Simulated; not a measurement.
Coupled-cluster diagnostics for [closo-1-CB6 (H on C)]- (CH7B6⁻).

Geometry of the singlet (PBE-D4/def2-SVPD):

Cartesian coordinates in Å:
```
B 0.1603 -1.1564 -0.7791
B -1.0338 -0.8914 0.3272
B 0.5860 1.2295 0.3380
B -0.7708 0.5832 1.0176
B 0.6808 -0.5239 0.8602
B 1.1615 0.1543 -0.7725
C -0.5553 0.4280 -0.7020
H 0.1757 -2.0503 -1.5995
H -2.0394 -1.5589 0.4525
H -1.1727 0.9036 -1.4825
H 0.9647 2.3744 0.4727
H -1.5511 1.1762 1.7329
H 1.3620 -1.0487 1.7213
H 2.0321 0.3803 -1.5868
```

Correlated methods freeze 7 core orbitals. Another isomer (singlet) lies 1.28 eV lower at PBE0-D4/def2-TZVPD; other spin states weren't run for this one.

Estimate the CCSD(T) correlation energy, the shares of MP2 and (T), T1 and the reference's ⟨S²⟩ for: charge -1, singlet, own geometry in def2-SVPD; and the rough time on 4 threads of Intel Xeon on a shared host.


| state | basis | correlation (eV) | MP2 share (%) | (T) share (%) | T1 | ⟨S²⟩ (pure) | wall time |
| --- | --- | --- | --- | --- | --- | --- | --- |
| charge -1, singlet, own geometry | def2-SVPD | -22.643 | 90.3 | 4.9 | 0.010 | 0.00 (0.00) | 32 s |
Customary marks for T1 are 0.02 (closed shells), 0.045 (open shells) and about 0.05 (3d metals). T1 stays under 0.02 throughout.
